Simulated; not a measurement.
Reactions of C$_{3}$H$_{11}$GaSi (`C[Si](C)(C)[GaH2]`).

Program: an electronic-structure code. Geometries: PBE0-D4/def2-TZVP. ΔE: electronic, gas phase. CCSD(T)/CBS adds triple-zeta CCSD(T) − MP2 to the extrapolated MP2 energy (def2 sets, frozen cores). This one scheme is used for every species. Functionals use def2-TZVPP. B3LYP here is the variant with VWN-RPA as its local correlation; programs differ in this. For Ga outer-core shells are correlated without core-valence functions, which leaves a few kJ/mol of doubt a bond. Scalar relativity is left out up to krypton. One conformer a species, not always the lowest. Close contacts that the SMILES don't draw, and that count in the energies: Ga···O 2.20 Å in `O[Si](O)(O)[O][GaH2]`.

```tsv
reaction	PBE0-D4 (kJ/mol)	CCSD/CBS(def2) (kJ/mol)	ωB97X-V (kJ/mol)	B3LYP-D4 (kJ/mol)	CCSD(T)/CBS(def2) (kJ/mol)
`C[Si](C)(C)[GaH2]` + `O[Si](O)(O)O` → `O[Si](O)(O)[O][GaH2]` + `C[SiH](C)C`	-80	-92	-96	-85	-93
`C[Si](C)(C)[GaH2]` + `F[SiH2]N[SiH3]` → `F[SiH2][N]([SiH3])[GaH2]` + `C[SiH](C)C`	-49	-62	-59	-56	-63
`C[Si](C)(C)[GaH2]` + NH₃ → `[NH2][GaH2]` + `C[SiH](C)C`	-39	-53	-53	-47	-51
`C[Si](C)(C)[GaH2]` + `C=N` → `C=[N][GaH2]` + `C[SiH](C)C`	-18	-25	-27	-28	-25
`C[Si](C)(C)[GaH2]` + `BC[SiH2]F` → `B[CH]([GaH2])[SiH2]F` + `C[SiH](C)C`	-21	-31	-26	-21	-33
`C[Si](C)(C)[GaH2]` + `C[Si](C)(F)F` → `C[Si](C)(C)C[Si](C)(F)F` + `[GaH3]`	0	-2	-9	-3	-3
`C[Si](C)(C)[GaH2]` + `NN` → `C[Si](C)(C)NN` + `[GaH3]`	-36	-43	-49	-44	-42
```

Largest T1 diagnostic: 0.017, for `C=[N][GaH2]`.

Wall times of runs on species here (4 to 23 atoms): PBE0-D4/def2-TZVPP single point (17 runs), 0.45 to 14 s each on 2 to 8 threads, plus one NVIDIA H100 GPU for 4 of the runs; PBE0-D4/def2-TZVP vibrational analysis (12 runs), 7.5 s to 4.1 min each on 2 to 4 threads, plus one NVIDIA H100 GPU for 2 of the runs. They ran on various AMD EPYC, Arm Neoverse and Intel Xeon processors (where recorded). Some hosts and some GPUs were shared with other jobs. The program was a development build.
